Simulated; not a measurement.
A set of 12 reactions (substitution), with CCSD(T)/CBS values in kJ/mol:

| reaction | ΔE |
| --- | --- |
| `O/C=C(/F)Cl` + HCl → `OC=C(Cl)Cl` + H–F | -30.6 |
| `CCC(C)S` + `C#CO` → `C#COC` + `CCCS` | 49.2 |
| `CBN[SiH2]C` + `O[SiH](F)O[SiH2]F` → `CO[SiH](F)O[SiH2]F` + `BN[SiH2]C` | 101.5 |
| `CC(=O)C(C)C` + `N=CCCl` → `C/N=C\CCl` + `CC(C)C=O` | 59.0 |
| `C#CCCC` + `CCO` → `C#CCOCC` + `CC` | 42.2 |
| `C[S][Zn][SH]` + `[NH]1[AlH][SiH2]1` → `C[N]1[AlH][SiH2]1` + `[SH][Zn][SH]` | 7.2 |
| `C=CC(=C)CC` + `C[NH][InH][OH]` → `C[N](C)[InH][OH]` + `C=CC(=C)C` | 20.7 |
| `CC(C)C(C)S` + `C[SiH2]SS` → `C[SiH2]SSC` + `CC(C)CS` | -3.2 |
| `BCOCO` + `CB(O)S` → `CB(O)SCO` + `BCO` | 8.1 |
| `BCOC` + `[OH][Al]([F])[SH]` → `BC[O][Al]([F])[SH]` + CH₃OH | 21.5 |
| `CBSCC` + `C=CS` → `C=CSCC` + `CBS` | -10.8 |
| `CC(C)CS` + `N[SiH3]` → `[SiH3]NCS` + `CCC` | 43.1 |

Gas-phase electronic energies from the program, PBE0-D4/def2-TZVP geometries. CBS: MP2 limit from def2 TZ/QZ plus the TZ coupled-cluster correction, frozen cores. This one scheme is used for every species. Double bonds are as drawn, so ΔE can hold a change between cis and trans. Functionals use def2-TZVPP. def2 core potentials past Kr. For In outer-core shells are correlated without core-valence functions, which leaves a few kJ/mol of doubt a bond. Scalar relativity is left out up to krypton. One conformer a species, not always the lowest. Close contacts that the SMILES don't draw, and that count in the energies: O···B 1.68 Å in `BCO`.

Q: Give the mean, mean absolute and largest difference (level minus CCSD(T)/CBS, kJ/mol) for: PBE-D4, r2SCAN-D4, PBE0-D4, ωB97M-V, B2PLYP, r2SCAN, PBE0, MP2/def2-TZVPP, SCS-MP2/def2-TZVPP, CCSD/def2-TZVPP, HF/def2-QZVPP, SCS-MP2/def2-QZVPP, MP2/CBS(def2), CCSD/CBS(def2). (An estimate is asked.)

A: Computed: 
| level | mean | mean absolute | largest |
| --- | --- | --- | --- |
| PBE-D4 | -3.7 | 5.3 | -10.4 |
| r2SCAN-D4 | -1.2 | 3.7 | 14.3 |
| PBE0-D4 | -1.6 | 3.1 | 8.6 |
| ωB97M-V | 0.3 | 2.8 | 13.5 |
| B2PLYP | -2.0 | 5.4 | 10.8 |
| r2SCAN | -1.1 | 4.0 | 15.2 |
| PBE0 | -1.4 | 3.8 | 12.0 |
| MP2/def2-TZVPP | -0.3 | 2.8 | -6.6 |
| SCS-MP2/def2-TZVPP | -1.3 | 2.1 | -4.9 |
| CCSD/def2-TZVPP | 0.5 | 3.7 | 10.8 |
| HF/def2-QZVPP | 0.7 | 13.6 | 51.1 |
| SCS-MP2/def2-QZVPP | -1.0 | 1.5 | -3.2 |
| MP2/CBS(def2) | 0.1 | 4.3 | -14.0 |
| CCSD/CBS(def2) | 0.8 | 1.6 | 8.2 |

The largest T1 diagnostic in the set is 0.016, for `C[N](C)[InH][OH]` (customary mark 0.02).

CCSD(T)/CBS is a level of theory with its own doubt, and the functionals carry their triple-zeta basis error, so these figures describe this set and don't rank the functionals.

Wall times of runs on species here (2 to 18 atoms): PBE-D4/def2-TZVPP single point (47 runs), 0.2 to 24 s each on 2 to 4 threads, plus one NVIDIA H100 GPU for 9 of the runs; B97M-V/def2-TZVPP single point (35 runs), 0.45 to 15 s each on 2 to 4 threads, plus one NVIDIA H100 GPU for 4 of the runs; PBE0-D4/def2-TZVP relaxation (47 runs), 0.65 to 99 s each on 2 to 4 threads, plus one NVIDIA H100 GPU for 9 of the runs; PBE0-D4/def2-TZVP vibrational analysis (33 runs), 1.2 s to 4.3 min each on 2 to 4 threads, plus one NVIDIA H100 GPU for 3 of the runs. They ran on various AMD EPYC, Arm Neoverse and Intel Xeon processors (where recorded). Some hosts and some GPUs were shared with other jobs. The program was a development build.
